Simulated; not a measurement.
Values are calculated unless marked as measured or tabulated.
Dispersion coefficients C6 (hartree bohr^6) between ground-configuration atoms and ions, from the Casimir-Polder integral (3/pi) of alpha_A(iw) alpha_B(iw). Level of theory: scalar-relativistic Kohn-Sham, LDA (Slater exchange, Perdew-Wang correlation), spin-polarised, spherical densities, finite nucleus; open shells are filled with parallel spins first (spin-orbit coupling, left out, can overturn this in heavy ions); Fermi nuclear charge, rms radius of each element as measured or else 0.836 A^(1/3) + 0.57 fm (a radial shooting solver on a logarithmic mesh with Libxc functionals). Response by self-consistent Sternheimer equations with the Hartree and adiabatic LDA kernel, the relativistic mass of each level held fixed and spin-orbit coupling left out. For heavy and open-shell atoms this level of theory can miss by tens of per cent.

| C6 | Cu | Pb+ | Be+ | Rn |
|---|---|---|---|---|
| Cu | 249.7 |  |  |  |
| Pb+ | 227.5 | 226.0 |  |  |
| Be+ | 115.8 | 99.58 | 55.63 |  |
| Rn | 316.6 | 315.0 | 138.4 | 440.4 |

Static polarisabilities (bohr^3): Cu ([Ar] 3d10 4s1) 39.11, Pb+ ([Hg] 6p1) 26.51, Be+ ([He] 2s1) 21.20, Rn ([Rn]) 35.63. The combination rule 2 Ca Cb / ((alpha_b/alpha_a) Ca + (alpha_a/alpha_b) Cb) gives 100.5 for Be+-Pb+, against 99.58 from the integral.

Cost: 4 timed runs behind this took 0.12 to 3.7 s of wall time each, on one thread (processor not recorded).
